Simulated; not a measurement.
Program: an electronic-structure code.

Input:

```yaml
crystal:
  periodic: [false, false, false]
  atoms:
    - { symbol: C, position_ang: [0.544738, 1.372127, -3.424641] }
    - { symbol: C, position_ang: [0.066688, 1.05787, -2.345294] }
    - { symbol: In, position_ang: [-0.799072, 0.519759, -0.490102] }
    - { symbol: B, position_ang: [-1.539829, -0.13552, 1.482333] }
    - { symbol: C, position_ang: [-0.263672, -0.740551, 1.806651] }
    - { symbol: "N", position_ang: [0.832847, -0.667298, 0.834843] }
    - { symbol: H, position_ang: [0.970195, 1.647419, -4.374404] }
    - { symbol: H, position_ang: [-2.605317, -0.013993, 2.023831] }
    - { symbol: H, position_ang: [-0.024818, -1.268468, 2.742095] }
    - { symbol: H, position_ang: [1.653928, -0.181889, 1.201905] }
    - { symbol: H, position_ang: [1.164322, -1.589446, 0.542774] }
basis:
  gaussian: { orbitals: def2-SVP }
hamiltonian:
  xc: pbe0
  dispersion: d4
neb:
  order_check: false
  images: 7
  f_tol: 0.03
  max_iterations: 8
  final_atoms:
    - { symbol: C, position_ang: [0.5281136, 0.95591034, -2.5232164] }
    - { symbol: C, position_ang: [0.87864917, 0.37100921, -1.51701824] }
    - { symbol: In, position_ang: [-1.91428797, 1.08421954, -0.78420612] }
    - { symbol: B, position_ang: [-1.61057506, -0.04828493, 1.33432677] }
    - { symbol: C, position_ang: [-0.33483503, -0.50021173, 1.35714942] }
    - { symbol: "N", position_ang: [0.93632629, -0.90901128, 1.27875266] }
    - { symbol: H, position_ang: [0.26865093, 1.46463287, -3.43512196] }
    - { symbol: H, position_ang: [-2.67604962, 0.07360666, 1.86665607] }
    - { symbol: H, position_ang: [1.17663196, -0.14769095, -0.60825967] }
    - { symbol: H, position_ang: [1.6310627, -0.4384971, 1.85519269] }
    - { symbol: H, position_ang: [1.11632303, -1.90567264, 1.17573578] }
  initial_path:
    images:
      - { positions_ang: [[0.544738, 1.372127, -3.424641], [0.066688, 1.05787, -2.345294], [-0.799072, 0.519759, -0.490102], [-1.539829, -0.13552, 1.482333], [-0.263672, -0.740551, 1.806651], [0.832847, -0.667298, 0.834843], [0.970195, 1.647419, -4.374404], [-2.605317, -0.013993, 2.023831], [-0.024818, -1.268468, 2.742095], [1.653928, -0.181889, 1.201905], [1.164322, -1.589446, 0.542774]] }
      - { positions_ang: [[0.55820093, 1.35690004, -3.3957759], [0.07283652, 1.05958264, -2.31867976], [-0.8482381, 0.52946943, -0.44876018], [-1.51976227, -0.1994171, 1.57849402], [-0.23883402, -0.78885928, 1.85675646], [0.83765876, -0.69325617, 0.86797379], [0.9912941, 1.61723443, -4.34091153], [-2.58396221, -0.06748665, 2.09342944], [-0.09520374, -0.98594972, 2.29738227], [1.65955631, -0.21458784, 1.24055392], [1.16646371, -1.61361979, 0.56952848]] }
      - { positions_ang: [[0.57166386, 1.34167308, -3.3669108], [0.07898504, 1.06129527, -2.29206552], [-0.89740421, 0.53917987, -0.40741837], [-1.49969553, -0.26331419, 1.67465504], [-0.21399604, -0.83716756, 1.90686192], [0.84247052, -0.71921433, 0.90110459], [1.01239321, 1.58704985, -4.30741906], [-2.56260742, -0.12098029, 2.16302787], [-0.16558948, -0.70343144, 1.85266953], [1.66518463, -0.24728668, 1.27920284], [1.16860543, -1.63779357, 0.59628296]] }
      - { positions_ang: [[0.58512678, 1.32644611, -3.3380457], [0.08513356, 1.06300791, -2.26545128], [-0.94657031, 0.5488903, -0.36607655], [-1.4796288, -0.32721129, 1.77081606], [-0.18915806, -0.88547584, 1.95696738], [0.84728227, -0.7451725, 0.93423538], [1.03349231, 1.55686528, -4.2739266], [-2.54125263, -0.17447394, 2.23262631], [-0.23597521, -0.42091316, 1.4079568], [1.67081294, -0.27998552, 1.31785175], [1.17074714, -1.66196736, 0.62303745]] }
      - { positions_ang: [[0.59858971, 1.31121915, -3.30918061], [0.09128207, 1.06472055, -2.23883704], [-0.99573642, 0.55860073, -0.32473473], [-1.45956206, -0.39110839, 1.86697708], [-0.16432007, -0.93378412, 2.00707284], [0.85209403, -0.77113066, 0.96736618], [1.05459142, 1.5266807, -4.24043413], [-2.51989784, -0.22796758, 2.30222474], [-0.30636095, -0.13839487, 0.96324407], [1.67644125, -0.31268436, 1.35650067], [1.17288886, -1.68614115, 0.64979193]] }
      - { positions_ang: [[0.58097068, 1.22239195, -3.11268956], [0.28812385, 0.89129271, -2.05838234], [-1.22537431, 0.69000544, -0.43960258], [-1.49731531, -0.30540252, 1.7338145], [-0.20694881, -0.82539102, 1.84459198], [0.8731521, -0.80560082, 1.0452128], [0.8581063, 1.51116874, -4.03910609], [-2.55893578, -0.15257402, 2.19333258], [0.06438728, -0.14071889, 0.57036813], [1.66509661, -0.34413755, 1.48117368], [1.1587474, -1.74102402, 0.78127789]] }
      - { positions_ang: [[0.56335165, 1.13356474, -2.9161985], [0.48496562, 0.71786488, -1.87792764], [-1.4550122, 0.82141014, -0.55447043], [-1.53506856, -0.21969666, 1.60065193], [-0.24957755, -0.71699793, 1.68211113], [0.89421016, -0.84007097, 1.12305942], [0.66162118, 1.49565679, -3.83777805], [-2.59797373, -0.07718046, 2.08444041], [0.43513551, -0.14304291, 0.1774922], [1.65375198, -0.37559073, 1.60584668], [1.14460595, -1.79590689, 0.91276385]] }
      - { positions_ang: [[0.54573262, 1.04473754, -2.71970745], [0.6818074, 0.54443705, -1.69747294], [-1.68465008, 0.95281484, -0.66933827], [-1.57282181, -0.13399079, 1.46748935], [-0.29220629, -0.60860483, 1.51963028], [0.91526822, -0.87454112, 1.20090604], [0.46513605, 1.48014483, -3.63645001], [-2.63701167, -0.0017869, 1.97554824], [0.80588373, -0.14536693, -0.21538374], [1.64240734, -0.40704391, 1.73051969], [1.13046449, -1.85078977, 1.04424982]] }
      - { positions_ang: [[0.5281136, 0.95591034, -2.5232164], [0.87864917, 0.37100921, -1.51701824], [-1.91428797, 1.08421954, -0.78420612], [-1.61057506, -0.04828493, 1.33432677], [-0.33483503, -0.50021173, 1.35714942], [0.93632629, -0.90901128, 1.27875266], [0.26865093, 1.46463287, -3.43512196], [-2.67604962, 0.07360666, 1.86665607], [1.17663196, -0.14769095, -0.60825967], [1.6310627, -0.4384971, 1.85519269], [1.11632303, -1.90567264, 1.17573578]] }
  spring: -5.0
```

Command:

```bash
$ dft run input.yaml --threads 2 --pin off --max-ram 3072MiB --backend cpu --events-out ev --progress --plain --runs-dir out
```

Q: What happens when this is run?

A: The program refused the input.

```
Error: invalid value for `neb.spring`: must be finite and > 0; got -5 eV/Å²
```

The PBE0-D4/def2-SVP path search behind this (11 atoms in its input) lasted 0.04 s of wall time on 2 threads of AMD EPYC 7B13 (Zen 3). The host was shared with other jobs. The program was a development build.
